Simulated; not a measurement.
(iPr2Al-mu-Cl)2 (C₁₂H₂₈Al₂Cl₂): single points at one geometry.

```yaml
crystal:
  periodic: [false, false, false]
  atoms:
    - {symbol: Al, position_ang: [1.344054, -0.669248, -0.296118]}
    - {symbol: C, position_ang: [2.176090, -1.476970, 1.292964]}
    - {symbol: C, position_ang: [3.443009, -0.714495, 1.709237]}
    - {symbol: C, position_ang: [2.478039, -2.963892, 1.050031]}
    - {symbol: C, position_ang: [2.051915, -0.798789, -2.129509]}
    - {symbol: C, position_ang: [1.643035, -2.141141, -2.761902]}
    - {symbol: C, position_ang: [1.722692, 0.370027, -3.065419]}
    - {symbol: Cl, position_ang: [0.756019, 1.535048, 0.227301]}
    - {symbol: Al, position_ang: [-1.482873, 0.884084, 0.420675]}
    - {symbol: C, position_ang: [-2.536785, 1.803876, -0.960345]}
    - {symbol: C, position_ang: [-1.967024, 1.704360, -2.379887]}
    - {symbol: C, position_ang: [-2.767668, 3.268653, -0.553376]}
    - {symbol: C, position_ang: [-1.957019, 0.781717, 2.326550]}
    - {symbol: C, position_ang: [-3.377951, 0.212275, 2.476187]}
    - {symbol: C, position_ang: [-0.958138, 0.018000, 3.203199]}
    - {symbol: Cl, position_ang: [-0.924627, -1.258397, -0.325814]}
    - {symbol: H, position_ang: [1.446579, -1.406500, 2.122894]}
    - {symbol: H, position_ang: [4.209114, -0.726018, 0.912341]}
    - {symbol: H, position_ang: [3.235277, 0.342270, 1.949432]}
    - {symbol: H, position_ang: [3.912609, -1.166014, 2.603400]}
    - {symbol: H, position_ang: [2.929113, -3.438021, 1.942109]}
    - {symbol: H, position_ang: [1.571248, -3.541965, 0.800567]}
    - {symbol: H, position_ang: [3.196123, -3.104310, 0.221816]}
    - {symbol: H, position_ang: [3.154131, -0.821891, -1.984805]}
    - {symbol: H, position_ang: [1.917274, -3.009786, -2.137733]}
    - {symbol: H, position_ang: [0.552224, -2.189864, -2.928833]}
    - {symbol: H, position_ang: [2.125005, -2.285844, -3.746864]}
    - {symbol: H, position_ang: [2.202449, 0.241306, -4.053623]}
    - {symbol: H, position_ang: [2.053343, 1.341624, -2.661586]}
    - {symbol: H, position_ang: [0.636145, 0.446562, -3.245426]}
    - {symbol: H, position_ang: [-3.523592, 1.292966, -0.951917]}
    - {symbol: H, position_ang: [-1.843808, 0.658329, -2.706832]}
    - {symbol: H, position_ang: [-2.622501, 2.204483, -3.117052]}
    - {symbol: H, position_ang: [-0.977177, 2.188757, -2.449765]}
    - {symbol: H, position_ang: [-3.240141, 3.362960, 0.439921]}
    - {symbol: H, position_ang: [-3.422190, 3.792382, -1.275026]}
    - {symbol: H, position_ang: [-1.818491, 3.833903, -0.520286]}
    - {symbol: H, position_ang: [-1.978704, 1.836877, 2.674268]}
    - {symbol: H, position_ang: [-3.705680, 0.209157, 3.532632]}
    - {symbol: H, position_ang: [-3.433047, -0.834555, 2.125584]}
    - {symbol: H, position_ang: [-4.127474, 0.788796, 1.906503]}
    - {symbol: H, position_ang: [-0.886330, -1.041450, 2.899083]}
    - {symbol: H, position_ang: [0.057331, 0.445071, 3.148770]}
    - {symbol: H, position_ang: [-1.261608, 0.025683, 4.266663]}
basis:
  gaussian: {orbitals: def2-TZVP, fitting: {mean_field: def2-universal-jkfit}, initial_orbitals: start.molden}
hamiltonian: {xc: pbe0, dispersion: d4}
scf: {omitted_lower_state_checks: [starts]}
output: {orbitals: {seedname: orbitals}}
```

The file start.molden holds the orbitals of an earlier run on this structure, at another level or in another basis.

```sh
$ dft run in.yaml --threads 2 --pin off --events-out ev --progress --plain --max-ram 32768MiB --backend cuda --devices 0, --max-vram 18GiB
```

Shortened log:

```
Functional definition: PBE0
1916 factors; integrals over basis functions are off by at most 3.4e-1 eV
mean field evaluation 1: about -51112.8993 eV, gradient 2.2e2 eV
mean field evaluation 2: about -51121.3536 eV, gradient 8.2e0 eV
mean field evaluation 4: about -51121.4972 eV, gradient 2.2e-1 eV
mean field evaluation 8: about -51121.4974 eV, gradient 1.1e-5 eV
mean field -51121.49736849 eV, -1878.6803768967 hartree, gradient 1.1e-5 eV, S^2 0.000000; 0 other end points of the search recorded, 0 dependent functions left out
reference -51121.49743370 eV, -1878.6803792929 hartree; 80, 80 occupied and 608, 608 virtual orbitals, 1916 factors
Total energy: -51122.77032800 eV, -1878.7271572958 hartree
Checks for a lower state left out: starts
```

Run time 4.7 s (2 threads of AMD EPYC 7R13 on a shared host and a share (18 GiB) of an NVIDIA H100 80GB HBM3).

The first input with `gaussian: {orbitals: def2-SVP, initial_orbitals: start.molden}`, `correlation: {method: mp2}` and without the key `hamiltonian` (abridged; 3.3 s):

```
Functional definition: HF
mean field -50966.07739411 eV, -1872.9687981855 hartree, gradient 3.0e-6 eV, S^2 0.000000
32 core orbitals not correlated: weight in the atoms' cores, before any rotation towards them, 1.000 or more for the frozen orbitals, at most 0.000 for the correlated occupied ones
second order -58.63435072 eV of doubles, -0.00000000 eV of singles
Total energy: -51024.71174483 eV, -1875.1235708306 hartree
Checks for a lower state left out: starts
```

The first input with `gaussian: {orbitals: def2-SVP, initial_orbitals: start.molden}`, `hamiltonian: {xc: pbe, dispersion: d4}` (abridged; 3.6 s):

```
Functional definition: PBE
mean field -51088.39310109 eV, -1877.4638175085 hartree, gradient 7.8e-6 eV, S^2 0.000000
Total energy: -51089.83529112 eV, -1877.5168170145 hartree
Checks for a lower state left out: starts
```

First input, but with `hamiltonian: {xc: r2scan, dispersion: d4}` (abridged; 6.5 s):

```
Functional definition: r2SCAN
mean field -51140.91594913 eV, -1879.3939965726 hartree, gradient 1.9e-5 eV, S^2 0.000000
Total energy: -51141.35874733 eV, -1879.4102691062 hartree
Checks for a lower state left out: starts
```

As the first input, with `hamiltonian: {xc: {name: PBE-QIDH}}` and without the key `output` (abridged; 5.5 s):

```
Functional definition: PBE-QIDH
mean field -51083.45305439 eV, -1877.2822741406 hartree, gradient 1.9e-6 eV, S^2 0.000000
32 core orbitals not correlated: weight in the atoms' cores, before any rotation towards them, 1.000 or more for the frozen orbitals, at most 0.000 for the correlated occupied ones
second order -79.84431363 eV of doubles, -0.00000000 eV of singles
Total energy: -51110.06785148 eV, -1878.2603498934 hartree
Checks for a lower state left out: starts
```

Geometry: r2SCAN-D4/def2-SVP.

Correlated methods freeze 32 core orbitals. Single mean-field runs in def2-TZVP are fitted with def2-universal-jkfit.
